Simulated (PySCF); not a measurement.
Spectrum to structure. Method used: PySCF 2.14.0, density-fitted response routines, TDDFT wB97X-D/def2-SVPD, vertical, gas phase, core orbitals frozen in the response. Geometries: PBE0-D3(BJ)/def2-SVP, one conformer each.

| state | E (eV) | f |
| --- | --- | --- |
| S1 | 5.04 | 0.0001 |
| S2 | 5.57 | 0.019 |
| S3 | 5.81 | 0.300 |
| S4 | 5.98 | 0.0028 |
| S5 | 6.35 | 0.013 |
| S6 | 6.50 | 0.0087 |

Question: Which candidate is it? All have the formula C6H9NS.
A. `C[C@@H](S)[C@@H]1C[C@H]1C#N`
B. `S=C(C)N(C)CC#C`
C. `C=CC[C@@H](C#N)SC`
D. `CSC1=CC=CN1C`

Answer: D. Its S1 lies at 5.04 eV; the nearest of the others has S1 at 5.41 eV. S1 is HOMO→LUMO (69%). Löwdin shares by element: HOMO carbon 47% or more, sulfur 29% (atoms not listed hold the other 24%); LUMO sulfur 54%, carbon 19% or more, hydrogen 9% or more (atoms not listed hold the other 18%). At the same level the other candidates give, for their lowest levels:
- `C[C@@H](S)[C@@H]1C[C@H]1C#N`: 5.63 eV (f 0.002); 6.48 eV (f 0.046); 7.08 eV (f 0.010); 7.22 eV (f 0.006); 7.56 eV (f 0.113); HOMO -9.08, LUMO 1.69 eV
- `C#CCN(C)C(C)=S`: 3.49 eV (f 0.000); 5.09 eV (f 0.274); 6.05 eV (f 0.069); 6.29 eV (f 0.005); 6.39 eV (f 0.052); HOMO -7.83, LUMO 0.82 eV
- `C=CC[C@@H](C#N)SC`: 5.41 eV (f 0.003); 6.25 eV (f 0.021); 6.82 eV (f 0.026); 7.02 eV (f 0.017); 7.24 eV (f 0.343); HOMO -8.89, LUMO 1.25 eV

Conformer computed: `[CH3:1][S:2][c:3]1[cH:4][cH:5][cH:6][n:7]1[CH3:8]`: C1–S2–C3–C4 1°.

Run times: 4 timed runs behind this (TDDFT wB97X-D/def2-SVPD; inputs of 17 atoms) took 82 s to 2.7 min of wall time each, on one thread (processor not recorded).
